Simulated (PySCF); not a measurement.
Ac(OH)3 at several levels of theory

Computed with PySCF 2.14.0 (density fitting, no spin-orbit coupling) at the geometry relaxed with PBE0:

```xyz
7
Ac(OH)3 (singlet)
Ac    0.0000    0.0000   -0.5513
O     2.1397    0.0000    0.0596
H     3.0076    0.0000    0.4653
O    -1.0698    1.8530    0.0596
H    -1.5038    2.6047    0.4653
O    -1.0698   -1.8530    0.0596
H    -1.5038   -2.6047    0.4653
```

```json
{"level": "PBE0", "basis": "Ac Stuttgart RSC 1997 with ECP60, O def2-SVP, H def2-SVP", "state": "singlet", "HOMO (eV)": "-7.53", "gap (eV)": "6.26", "charge on Ac1 (e)": "1.03", "population of f-type functions on Ac1 (core shells left out)": "0.50", "dipole about the centre of mass (D)": "2.45", "largest force component (eV/Å)": "0.01"}
{"level": "TPSS", "basis": "the same", "state": "singlet", "HOMO (eV)": "-6.03", "gap (eV)": "4.36", "charge on Ac1 (e)": "0.89", "population of f-type functions on Ac1 (core shells left out)": "0.54", "dipole about the centre of mass (D)": "2.29", "largest force component (eV/Å)": "0.50"}
{"level": "r2SCAN", "basis": "the same", "state": "singlet", "HOMO (eV)": "-6.27", "gap (eV)": "4.92", "charge on Ac1 (e)": "1.00", "population of f-type functions on Ac1 (core shells left out)": "0.51", "dipole about the centre of mass (D)": "2.41", "largest force component (eV/Å)": "0.19"}
{"level": "BLYP", "basis": "the same", "state": "singlet", "HOMO (eV)": "-5.86", "gap (eV)": "3.99", "charge on Ac1 (e)": "0.78", "population of f-type functions on Ac1 (core shells left out)": "0.55", "dipole about the centre of mass (D)": "2.26", "largest force component (eV/Å)": "0.63"}
{"level": "TPSSh", "basis": "the same", "state": "singlet", "HOMO (eV)": "-6.65", "gap (eV)": "5.18", "charge on Ac1 (e)": "0.98", "population of f-type functions on Ac1 (core shells left out)": "0.52", "dipole about the centre of mass (D)": "2.38", "largest force component (eV/Å)": "0.29"}
{"level": "PBE0", "basis": "Ac Stuttgart RSC 1997 with ECP60, O def2-TZVP, H def2-TZVP", "state": "singlet", "HOMO (eV)": "-7.63", "gap (eV)": "6.32", "charge on Ac1 (e)": "1.47", "population of f-type functions on Ac1 (core shells left out)": "0.42", "dipole about the centre of mass (D)": "2.59", "largest force component (eV/Å)": "0.23"}
```

Charges are Mulliken's, which hang on the basis. The relaxation used the grid (50, 194), these runs (75, 302) or, all-electron (x2c bases, spin-free X2C Hamiltonian), (99, 590).

**Question.** What does PBE0 with Ac cc-pVDZ-X2C, O x2c-SVPall, H x2c-SVPall give here?

**Answer.** state singlet, HOMO (eV) -7.32, gap (eV) 6.12, charge on Ac1 (e) 1.15, population of f-type functions on Ac1 (core shells left out) 0.37, dipole about the centre of mass (D) 2.34, largest force component (eV/Å) 0.17. Time: 34 s on 4 threads of Arm Neoverse V1, on a shared host, from free ions and atoms.

In the first row's basis the gap widens with exact exchange: 4.0 to 4.9 eV for BLYP, TPSS, r2SCAN (none); 5.2 to 6.3 eV for TPSSh, PBE0 (a fixed share).
